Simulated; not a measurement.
Values are calculated unless marked as measured or tabulated.
Species: U18+. Configuration: [Xe] 4f14 5d6.

Level of theory: scalar-relativistic Kohn-Sham, Slater X-alpha with alpha = 0.825, spin-polarised, spherical densities, finite nucleus; open shells are filled with parallel spins first (spin-orbit coupling, left out, can overturn this in heavy ions); Fermi nuclear charge, rms radius 5.8571 fm (a radial shooting solver on a logarithmic mesh with Libxc functionals).

Energy parts (Ry):
| part | energy |
|---|---|
| total | -55875.9740 |
| kinetic | 65647.2380 |
| electron-nucleus | -139249.8932 |
| Hartree | 18807.9953 |
| exchange | -1081.3142 |

Orbitals (lengths in bohr, moments of r in powers of bohr; r(max) is where P^2 peaks):
orbital  occ.  eigenvalue (Ry)       <r^4>    r(max)  <1/r>      <r^2>
1s up       1        -8559.216   1.958e-07  0.008130  122.6  0.0002618
1s down     1        -8559.213   1.958e-07  0.008130  122.6  0.0002618
2s up       1        -1625.681  0.00002674   0.04829  28.92   0.003906
2s down     1        -1625.590  0.00002674   0.04829  28.92   0.003906
2p up       3        -1357.532  0.00002426   0.04122  24.18   0.003486
2p down     3        -1357.452  0.00002426   0.04122  24.18   0.003486
3s up       1        -431.4269   0.0009404    0.1366  10.68    0.02497
3s down     1        -431.3760   0.0009402    0.1366  10.68    0.02497
3p up       3        -356.8611    0.001117    0.1392  9.342    0.02673
3p down     3        -356.8076    0.001117    0.1392  9.342    0.02673
3d up       5        -291.9375   0.0008599    0.1137  8.672    0.02223
3d down     5        -291.8643   0.0008598    0.1137  8.672    0.02223
4s up       1        -129.9505     0.01881    0.3036  4.674     0.1148
4s down     1        -129.8578     0.01879    0.3036  4.674     0.1147
4p up       3        -105.4603     0.02593    0.3241  4.119     0.1335
4p down     3        -105.3656     0.02585    0.3241  4.119     0.1334
4d up       5        -80.76050     0.03215    0.3266  3.729     0.1449
4d down     5        -80.64997     0.03197    0.3266  3.731     0.1446
4f up       7        -54.58705     0.03548    0.2826  3.396     0.1421
4f down     7        -54.46979     0.03501    0.2825  3.401     0.1414
5s up       1        -48.49950      0.3009    0.6238  2.168     0.4677
5s down     1        -48.06366      0.2980    0.6219  2.179     0.4651
5p up       3        -40.48306      0.4511    0.6865  1.910     0.5710
5p down     3        -39.99487      0.4488    0.6845  1.917     0.5688
5d up       5        -31.78718      0.7151    0.7571  1.668     0.7122
5d down     1        -31.27668      0.7181    0.7551  1.670     0.7124

The highest occupied level is 5d down at -425.54 eV. Summed over all electrons, <r^2> = 13.55 bohr^2, which gives a Langevin (diamagnetic) susceptibility term of -10.7 x 10^-6 cm^3/mol.

The run behind this needed 0.32 s on one thread (processor not recorded).
